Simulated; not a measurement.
Hs+, configuration [Rn] 5f14 6d5 7s2. All-electron calculation, scalar-relativistic Kohn-Sham, exchange-only B88, spin-polarised, spherical densities, finite nucleus; open shells are filled with parallel spins first (spin-orbit coupling, left out, can overturn this in heavy ions); Fermi nuclear charge, rms radius 5.97 fm (estimated from 0.836 A^(1/3) + 0.57 fm). Program: a radial shooting solver on a logarithmic mesh with Libxc functionals.

Normalised radial functions P(r) = r R(r), r in bohr:

r,6d up
0.001701,0.0001
0.002343,0.0002
0.003227,0.0004
0.004479,0.0010
0.006169,0.0022
0.008495,0.0049
0.01179,0.0108
0.01624,0.0225
0.02254,0.0451
0.03105,0.0821
0.04275,0.1326
0.05935,0.1788
0.08174,0.1711
0.1126,0.0580
0.1563,-0.1441
0.2152,-0.2515
0.2987,-0.0711
0.4114,0.2711
0.5665,0.3502
0.7864,-0.0388
1.083,-0.5488
1.503,-0.7996
2.07,-0.7011
2.851,-0.4310
3.958,-0.1793
5.451,-0.0489
7.506,-0.0075
10.42,-0.0005

6d up: eigenvalue -14.420 eV, 3 radial nodes at r = 0.124, 0.320, 0.768 bohr, <r> = 1.95 bohr, 90 % of the charge inside 2.95 bohr.

The run behind this took 0.49 s of wall time on one thread (processor not recorded).
